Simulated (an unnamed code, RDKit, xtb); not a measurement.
System: trichloro(fluoro)silane, sum formula SiCl$_{3}$F, charge 0, multiplicity 1. SMILES: Cl[Si](Cl)(Cl)F

Atoms: Si1, F2, Cl3, Cl4, Cl5. Bonds: Si1-F2, Si1-Cl3, Si1-Cl4, Si1-Cl5.

Optimised bond lengths (Å) and angles (degrees) at several levels: MMFF94 with RDKit; GFN1-xTB with xtb; GFN2-xTB with xtb; PBE0/def2-TZVP with the unnamed code; wB97X-V/def2-TZVP with the unnamed code.

```
coordinate   MMFF94  GFN1-xTB  GFN2-xTB  PBE0/def2-TZVP  wB97X-V/def2-TZVP
-----------  ------  --------  --------  --------------  -----------------
Si1-F2        1.597     1.597     1.610           1.575              1.579
Si1-Cl3       2.038     2.015     1.994           2.015              2.014
F2-Si1-Cl3    111.5     106.8     105.8           108.3              108.3
Cl3-Si1-Cl4   107.3     112.0     112.8           110.6              110.6
```
